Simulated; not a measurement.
Reactions of `CC(=O)C(C)C`.

Isolated molecules relaxed with PBE0-D4/def2-TZVP; ΔE leaves out vibrations. CCSD(T)/CBS adds triple-zeta CCSD(T) − MP2 to the extrapolated MP2 energy (def2 sets, frozen cores). This one scheme is used for every species. DFT in def2-TZVPP. def2 core potentials past Kr. For Br, Se, Zr outer-core shells are correlated without core-valence functions, which leaves a few kJ/mol of doubt a bond. Scalar relativity is left out up to krypton. One conformer a species, not always the lowest.

```
                                                                              reaction  ωB97X-V (eV)  r2SCAN-D4 (eV)  B2PLYP (eV)  CCSD/CBS(def2) (eV)  CCSD(T)/CBS(def2) (eV)
`CC(=O)C(C)C` + `C[O][Zr]([NH2])([Cl])[O]C` → `C[O][Zr]([Cl])([NH]C(C)C)[O]C` + `CC=O`          0.46            0.46         0.45                 0.46                    0.43
                                      `CC(=O)C(C)C` + `C[SeH]` → `C[Se]C(C)=O` + `CCC`         -0.09           -0.27        -0.21                -0.08                   -0.12
                             `CC(=O)C(C)C` + `FCN[SiH3]` → `CN([SiH3])CF` + `CC(C)C=O`          0.54            0.57         0.53                 0.56                    0.56
                                           `CC(=O)C(C)C` + `CBO` → `CBOC(C)=O` + `CCC`         -0.17           -0.20        -0.20                -0.10                   -0.08
                                   `CC(=O)C(C)C` + `N=CCCl` → `C/N=C\CCl` + `CC(C)C=O`          0.60            0.61         0.55                 0.61                    0.61
                             `CC(=O)C(C)C` + `O[SiH](F)F` → `CC(C)O[SiH](F)F` + `CC=O`          0.57            0.59         0.56                 0.61                    0.63
                                 `CC(=O)C(C)C` + `COB(O)Br` → `COB(Br)OC` + `CCC(C)=O`          0.47            0.50         0.45                 0.52                    0.54
                                       `CC(=O)C(C)C` + `NBCBr` → `CNBCBr` + `CCC(C)=O`          0.40            0.41         0.37                 0.41                    0.43
```

Largest T1 diagnostic: 0.016, for `C[O][Zr]([NH2])([Cl])[O]C`.

Wall times of runs on species here (6 to 24 atoms): PBE0-D4/def2-TZVPP single point (21 runs), 0.75 to 19 s each on 2 to 4 threads, plus one NVIDIA H100 GPU for 5 of the runs; PBE0-D4/def2-TZVP vibrational analysis (14 runs), 21 s to 4.4 min each on 2 to 4 threads, plus one NVIDIA H100 GPU for 2 of the runs. They ran on various AMD EPYC, Arm Neoverse and Intel Xeon processors (where recorded). Some hosts and some GPUs were shared, so the times are rough. The program was a development build.
